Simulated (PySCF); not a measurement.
This PySCF input asks for the NMR shieldings of `[CH](/[GeH2][CH](F)F)=C1/C=CO1`, C₅H₆F₂GeO; the geometry comes from GFN2-xTB.

```python
import basis_set_exchange as bse
import numpy as np
from pyscf import gto, dft
from pyscf.prop import nmr

atoms = """
F    -3.718150    0.243979    0.867332
C    -2.675620    0.440633    0.017094
F    -3.140569    0.169832   -1.231994
Ge   -1.201763   -0.854525    0.455658
C     0.246047   -0.580599   -0.807093
C     1.421421   -0.075223   -0.476059
C     2.156749    0.435818    0.685390
C     3.178409    0.646872   -0.159360
O     2.538411    0.173676   -1.306282
H    -2.426556    1.509748    0.047999
H    -1.797644   -2.219077    0.301046
H    -0.795015   -0.623102    1.878558
H     0.081250   -0.848459   -1.842784
H     1.946362    0.568316    1.723676
H     4.182254    1.020099   -0.175092
"""
names = dict.fromkeys(["F", "C", "Ge", "O", "H"], "pcSseg-1")
basis = {el: gto.basis.parse(bse.get_basis(n, elements=[el], fmt="nwchem")) for el, n in names.items()}
mol = gto.M(atom=atoms, basis=basis, charge=0, verbose=0)
mf = dft.RKS(mol, xc="PBE0")
mf.grids.level = 2
mf.grids.alignment = dft.numint.BLKSIZE   # the property module wants whole blocks of grid points
mf.conv_tol = 1e-9
mf.kernel()

calc = nmr.RKS(mf)   # GIAO
C = mf.mo_coeff
Co = C[:, mf.mo_occ > 0]
resp = mf.gen_response(singlet=True, hermi=2)
def vind(x):   # induced exchange potential for any number of trial vectors
    d = np.einsum("pi,xij,qj->xpq", C, 2 * x.reshape(-1, C.shape[1], Co.shape[1]), Co, optimize=True)
    return np.einsum("xpq,pi,qj->xij", resp(d - d.transpose(0, 2, 1)), C, Co, optimize=True).ravel()
mo1, _ = nmr.rhf.solve_mo1(calc, with_cphf=vind)
sigma = calc.kernel(mo1)
for i, s in enumerate(sigma):   # ppm
    w = np.linalg.eigvalsh((s + s.T) / 2)
    print("%2d %-2s iso %8.1f  s11 %8.1f  s22 %8.1f  s33 %8.1f" % (i, mol.atom_pure_symbol(i), w.mean(), *w))
```

**Question.** Give the expected output.

**Answer.** 
```
 0 F  iso    313.3  s11    187.1  s22    312.8  s33    439.9
 1 C  iso     57.3  s11     35.2  s22     66.2  s33     70.6
 2 F  iso    314.6  s11    191.2  s22    311.0  s33    441.6
 3 Ge iso   1501.5  s11   1448.6  s22   1486.8  s33   1569.1
 4 C  iso     88.3  s11     17.9  s22     76.5  s33    170.4
 5 C  iso     12.6  s11    -90.4  s22     53.6  s33     74.6
 6 C  iso     77.3  s11     -8.5  s22     95.8  s33    144.7
 7 C  iso     14.8  s11    -87.8  s22     35.1  s33     97.0
 8 O  iso    109.2  s11     44.1  s22     90.5  s33    192.8
 9 H  iso     25.1  s11     23.4  s22     24.4  s33     27.7
10 H  iso     27.4  s11     21.0  s22     22.5  s33     38.6
11 H  iso     27.4  s11     20.8  s22     23.4  s33     38.1
12 H  iso     26.3  s11     23.2  s22     26.9  s33     28.9
13 H  iso     26.0  s11     24.7  s22     26.0  s33     27.5
14 H  iso     24.0  s11     23.0  s22     23.8  s33     25.3
```

These numbers come from an equivalent density-fitted implementation of the same equations, which agrees with the script to about 0.01 ppm for H and up to a few tenths of a ppm for heavy atoms, so last digits may differ.

Relativistic effects, spin–orbit coupling among them, are left out; they matter for Ge and for the light atoms bonded to it.

Size and cost of the density-fitted run: 207 basis functions, 62 s wall time on 1 thread of an Arm Neoverse N1, shared host; peak memory 1 GiB.
